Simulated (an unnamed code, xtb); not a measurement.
**C5H9FO: 9 structures ranked**

9 gas-phase structures of C5H9FO, from a drawn sample of its isomers (lower ones may exist). Each was relaxed with GFN2-xTB; where two conformers were screened, the lower at r2SCAN-D4/def2-SVP//GFN2-xTB is listed:

A. `C[C@]1(CF)CCO1`, a singlet
B. `O=CCCCCF`, a singlet
C. `FCC[C@@H]1CCO1`, a singlet
D. `C[C@@H]1OCC[C@@H]1F`, a singlet
E. `OCC[C@@H]1C[C@H]1F`, a singlet
F. `CO[C@@H]1CC[C@H]1F`, a singlet
G. `CC(C)(C)C(=O)F`, a singlet
H. `COC(F)=C(C)C`, a singlet
I. `C[C@H](O)C/C=C/F`, a singlet

**Question.** Which do you expect lowest at r2SCAN-D4/def2-SVP//GFN2-xTB, and how would the others follow?

**Answer.** Calculated order at r2SCAN-D4/def2-SVP//GFN2-xTB: G (0.0), D (24.1), B (25.9), H (36.1), I (38.9), A (42.0), E (45.9), F (46.5), C (46.7) kcal/mol. Less than 1 kcal/mol parts E and F; F and C, so the order within those pairs means little.

Energies above the lowest of each column, in kcal/mol; the last columns are at r2SCAN-D4/def2-SVP geometries and were run for some of them only (a dash: not run or not comparable):

| structure | GFN2-xTB | HF/STO-3G | r2SCAN-D4/def2-SVP//GFN2-xTB | r2SCAN-D4/def2-SVP | CCSD(T)/def2-SVP + ΔMP2/def2-TZVPP |
| --- | --- | --- | --- | --- | --- |
| G | 0.0 | 13.8 | 0.0 | 0.0 | 0.0 |
| D | 1.9 | 0.0 | 24.1 | 22.6 | 21.3 |
| B | 19.4 | 34.5 | 25.9 | 25.2 | 23.8 |
| H | 17.7 | 34.3 | 36.1 | – | – |
| I | 26.0 | 48.9 | 38.9 | – | – |
| A | 18.7 | 22.1 | 42.0 | – | – |
| E | 25.4 | 49.0 | 45.9 | – | – |
| F | 17.4 | 24.2 | 46.5 | – | – |
| C | 20.5 | 24.2 | 46.7 | – | – |

CCSD(T)/def2-SVP + ΔMP2/def2-TZVPP puts G lowest of those it was run on; HF/STO-3G picks D. Some further structures that were screened fall inside this span and aren't listed. Flexible structures stand in one conformer each, not always the lowest. Frequencies (GFN2-xTB) were run for B, D, G alone. The ΔMP2 step shifts differences by up to 4.3 kcal/mol, which makes them less sure. ΔMP2 is the change of the MP2 energy from the smaller to the larger basis.

Over these structures GFN2-xTB departs from r2SCAN-D4/def2-SVP//GFN2-xTB by 7.5 kcal/mol on average once a common shift is removed. The r2SCAN-D4/def2-SVP//GFN2-xTB energy: about 1.8 s on a shared host (unnamed code, xtb 6.7.1).

Hardware for the timed runs behind this: 4 threads of Arm Neoverse V1. The machines were shared, and the unnamed code was a development build.
